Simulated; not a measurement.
Ne+, 9 electrons, occupied as [He] 2s2 2p5.

Method: non-relativistic Kohn-Sham, PBE, spin-polarised, spherical densities, point nucleus; open shells are filled with parallel spins first; computed with a radial shooting solver on a logarithmic mesh with Libxc functionals.

Energy parts (hartree):
part                      energy
total                 -128.05851
kinetic                127.78793
electron-nucleus      -302.81441
Hartree                 58.79397
exchange-correlation   -11.82599

Orbitals (lengths in bohr, moments of r in powers of bohr; r(max) is where P^2 peaks):
orbital  occ.  eigenvalue (hartree)  r(max)    <r^2>
1s up       1             -31.33215  0.1029  0.03378
1s down     1             -31.29979  0.1028  0.03371
2s up       1              -2.07368  0.6717   0.8967
2s down     1              -2.00014  0.6747   0.9144
2p up       3              -1.22073  0.6011   0.9915
2p down     2              -1.14631  0.6069    1.036

The highest occupied level is 2p down at -31.193 eV. The spin density at the nucleus is -0.0174 e/bohr^3 (1s -0.3773, 2s 0.3600), a Fermi contact field of -0.91 T. Spin moment in Bohr magnetons: 1.

Run time: the calculation behind this took 0.06 s (wall time) on one thread (processor not recorded).
